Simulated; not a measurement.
Values are calculated unless marked as measured or tabulated.
Exchange energies: the exact (Fock) value of the Kohn-Sham orbitals and density-functional approximations, as 100 (|E| - |E exact|)/|E exact|, negative where the magnitude is too small. Species: Mt4+ [Rn] 5f14 6d5; Ge17+ [Ne] 3s2 3p3. Level of theory: non-relativistic Kohn-Sham, exchange-only LDA, spin-polarised, spherical densities, point nucleus (a radial shooting solver on a logarithmic mesh with Libxc functionals). Every spin shell is full or empty, so the densities are truly spherical. Functionals are evaluated on that one density, not self-consistently.

| functional | Mt4+ | Ge17+ |
|---|---|---|
| exact (hartree) | -568.525 | -58.4452 |
| LDA | -3.32 | -7.22 |
| PBE | -0.35 | -0.51 |
| PBEsol | -1.60 | -3.18 |
| RPBE | -0.26 | -0.03 |
| OPTX | +2.23 | +0.36 |
| AM05 | -3.17 | -6.35 |
| EV93 | -0.60 | +0.83 |
| SCAN | -0.05 | +0.25 |
| Tao-Mo | -0.84 | -0.35 |
| TASK | -1.61 | -2.92 |
| MVS | +0.01 | -0.29 |

Run times: of two timed runs behind this, the shorter took 0.33 s of wall time and the longer 0.51 s, on one thread (processor not recorded).
